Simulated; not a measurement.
Reactions of C₂H₂ClIn, SMILES `C#[C][InH][Cl]`.

Gas-phase electronic energies from the program, PBE0-D4/def2-TZVP geometries. CCSD(T)/CBS is the MP2 limit (def2-TZVPP, def2-QZVPP) plus CCSD(T) − MP2 in def2-TZVPP, frozen cores. This one scheme is used for every species. Elements past krypton have def2 core potentials. For In, Sn outer-core shells are correlated without core-valence functions, which leaves a few kJ/mol of doubt a bond. Each species was taken in one conformer, which may not be the lowest.

Q: Order these by ΔE at CCSD(T)/CBS, lowest first. (An estimate is asked.)
A. `C#[C][InH][Cl]` + H₂O → `[OH][InH][Cl]` + `C#C`
B. `C#[C][InH][Cl]` + NH₃ → `[NH2][InH][Cl]` + `C#C`
C. `C#[C][InH][Cl]` + `N=C=O` → `O=C=[N][InH][Cl]` + `C#C`
D. `C#[C][InH][Cl]` + `N[SiH3]` → `C#CN[SiH3]` + `[Cl][InH2]`
E. `C#[C][InH][Cl]` + `[CH3][SnH2][SiH3]` → `[CH3][SnH2][SiH2][InH][Cl]` + `C#C`

A: C (-42.0 kJ/mol), E (-28.1 kJ/mol), A (-6.8 kJ/mol), B (+10.4 kJ/mol), D (+83.8 kJ/mol).

Largest T1 diagnostic: 0.018, for `N=C=O`.

Wall times of runs on species here: PBE0-D4/def2-TZVP vibrational analysis (13 runs), 0.8 s to 2.5 min each. They ran on 2 to 4 threads of various AMD EPYC and Arm Neoverse processors (where recorded), plus one NVIDIA H100 GPU for one of the runs. Some shared hosts and GPUs; development build.
